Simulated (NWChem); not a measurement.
|  | SMILES | formula | geometry optimised at |
|---|---|---|---|
| A | [F][In]([F])[SiH3] | InSiH3F2 | PBE0/def2-SVP |
| B | CB(O)N=C=O | C2H4BNO2 | PBE0/def2-SVP |
| C | O[SiH2]N | SiNH5O | PBE0/def2-SVP |
| D | [F][Sr][Cl] | SrClF | PBE0/def2-SVP |

Problem. Rank by dipole moment, lowest first, as NWChem gives it at M06-L/def2-SVP; def2 core potentials past Kr. Flexible species stand in one conformer each, which need not be the lowest.

Solution. C (0.48 D), B (3.57 D), A (4.43 D), D (5.63 D)
